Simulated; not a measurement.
Start from `NC(S)C=O` and change one atom or group to get `NC([AsH2])C=O`.

PBE0-D4/def2-TZVP geometries, multiplicity 1. Each molecule was computed in one conformer, which needn't be the lowest.

Scalar relativity is left out up to krypton.

| property | `NC(S)C=O` |
| --- | --- |
| HOMO–LUMO gap (PBE0/def2-TZVPP) / eV | 5.97 |
| HOMO–LUMO gap (ωB97M-V/def2-TZVPP) / eV | 10.51 |
| HOMO energy (PBE/def2-TZVPP) / eV | -5.81 |
| size of the dipole moment (PBE/def2-TZVPP) / D | 1.67 |
| HOMO energy (PBE0/def2-TZVPP) / eV | -7.23 |
| HOMO energy (B3LYP/def2-TZVPP) / eV | -7.01 |

(1) Give the same properties after the change, and the shifts. (Best estimate.)

Answers

(1) The program gave:
```tsv
property	`NC([AsH2])C=O`	shift
HOMO–LUMO gap (PBE0/def2-TZVPP) / eV	6.04	0.07
HOMO–LUMO gap (ωB97M-V/def2-TZVPP) / eV	10.53	0.02
HOMO energy (PBE/def2-TZVPP) / eV	-5.64	0.17
size of the dipole moment (PBE/def2-TZVPP) / D	1.41	-0.26
HOMO energy (PBE0/def2-TZVPP) / eV	-7.06	0.17
HOMO energy (B3LYP/def2-TZVPP) / eV	-6.85	0.16
```

With PBE0 the HOMO rises by 0.17 eV and the LUMO rises by 0.25 eV, so the gap widens by about 0.08 eV. PBE moves the HOMO by 0.17 eV and ωB97M-V by 0.19 eV. Dipoles are sizes alone; their direction can turn.

B3LYP here is the variant with VWN-RPA as its local correlation; programs differ in this.

Positive LUMOs are unbound, so they and the gaps depend on the basis.

Wall times of runs on species here (10 to 11 atoms): PBE0-D4/def2-TZVPP single point (2 runs), 2.1 to 3 s each; wB97M-V/def2-TZVPP single point (2 runs), 6.5 to 12 s each; B97M-V/def2-TZVPP single point, 9.5 s; PBE0-D4/def2-TZVP relaxation (2 runs), 41 to 65 s each; PBE0-D4/def2-TZVP vibrational analysis, 2.9 min. They ran on 4 threads of AMD EPYC 7B13 (where recorded). Some hosts were shared with other jobs. The program was a development build.
